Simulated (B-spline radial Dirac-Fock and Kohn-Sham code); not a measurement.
Level of theory: ΔSCF Dirac-Fock with Breit, self-energy and vacuum polarisation, finite nucleus, configuration average; a radial B-spline solver. Electron correlation is not included.

Q: An atom or ion in its tabulated ground configuration has these computed binding energies (the last is its least bound level). Which is it?

| level | binding energy (eV) |
| --- | --- |
| K | 18990.7 |
| L1 | 2708.8 |
| L2 | 2471.1 |
| M2 | 386.6 |
| M3 | 370.9 |
| M5 | 209.5 |
| N4,5 | 5.38 |

A: Nb: Z = 41 with 41 electrons, [Kr] 4d4 5s1. The hydrogen-like estimate √(E/Ry) = 37.4 for the K level lies 3.6 below Z (screening lowers it, relativity raises it); the outermost level, at 5.38 eV, fixes the charge.

Q: An atom or ion in its tabulated ground configuration has these computed binding energies (the last is its least bound level). Which is it?

| level | binding energy (eV) |
| --- | --- |
| 2s | 11702.5 |
| 3s | 2729.3 |
| 3p1/2 | 2486.5 |
| 3p3/2 | 2212.6 |
| 4d3/2 | 257.7 |
| 4d5/2 | 246.2 |
| 6s | 13.49 |

A: Ta⁺: Z = 73 with 72 electrons, [Xe] 4f14 5d3 6s1.

Q: An atom or ion in its tabulated ground configuration has these computed binding energies (the last is its least bound level). Which is it?

```tsv
level	binding energy (eV)
1s	52477.7
2s	10553.9
2p1/2	10120.0
2p3/2	9424.1
3s	3801.6
3p1/2	3620.0
3d	3175.6
```

A: Gd⁴¹⁺: Z = 64 with 23 electrons, [Ar] 3d5. The hydrogen-like estimate √(E/Ry) = 62.1 for the K level lies 1.9 below Z (screening lowers it, relativity raises it); the outermost level, at 3175.6 eV, fixes the charge.

Q: Identify the element and charge state from the binding energies below (tabulated ground configuration; the least bound level is included).

| level | binding energy (eV) |
| --- | --- |
| 1s | 128555.1 |
| 2p1/2 | 23977.7 |
| 3s | 6672.3 |
| 3p3/2 | 5173.2 |
| 4s | 2013.7 |
| 5p1/2 | 622.0 |
| 6s | 311.2 |

A: Cm¹⁶⁺: Z = 96 with 80 electrons, [Xe] 4f14 5d10 6s2. The hydrogen-like estimate √(E/Ry) = 97.2 for the K level lies 1.2 above Z (screening lowers it, relativity raises it); the outermost level, at 311.2 eV, fixes the charge.
